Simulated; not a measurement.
Ideal-gas functions of `Cl[SiH2]I` at 400 K and 1 bar, from a frequency run at PBE0-D4/def2-TZVP.

Molar mass 192.46 g/mol, point group Cs (symmetry number 1), electronic degeneracy 1, moments of inertia 43.235, 425.744, 462.917 u Å². Harmonic wavenumbers (cm⁻¹, unscaled): 134, 367, 537, 560, 689, 833, 936, 2259, 2277.

Use S(trans) = R[1.5 ln M + 2.5 ln T − 1.1517]; rotational temperatures θ = 24.2544 K / I; S(rot) = R[ln(√π/σ · √(T³/θAθBθC)) + 1.5]; for each mode x = 1.438777 ν̃/T, S = R[x/(eˣ − 1) − ln(1 − e⁻ˣ)] and H = RT x/(eˣ − 1); 1 cm⁻¹ = 0.0119627 kJ/mol; R = 8.31446 J/(mol·K).

Task: By hand: the entropy, in J/(mol·K).

Result: Translation 180.6. Rotation: θ = 0.561, 0.057, 0.0524 K, giving 118.5. Vibration, mode by mode: 14.46, 6.58, 4.02, 3.77, 2.62, 1.74, 1.29, 0.02, 0.02, in all 34.5. Electronic 0.0. Sum 333.6 J/(mol·K).

Task: By hand: H − E and G − E in kJ/mol, counted from the electronic energy.

Result: Zero-point energy ½ × 8592 × 0.0119627 = 51.4; thermal vibration 8.0; translation, rotation and pV give 4 RT = 13.3. H − E = 72.7 kJ/mol, and G − E = 72.7 − 400 × 333.6/1000 = -60.7 kJ/mol.

Vibration gives 10 % of the entropy, 14.5 J/(mol·K) of it from the mode under 150 cm⁻¹: soft modes count most, and the harmonic formula is weakest for them.

Wall times of runs on this molecule (5 atoms): PBE0-D4/def2-TZVP relaxation, 9.5 s; PBE0-D4/def2-TZVP vibrational analysis, 22 s. They ran on 2 threads (processor not recorded). The program was a development build.
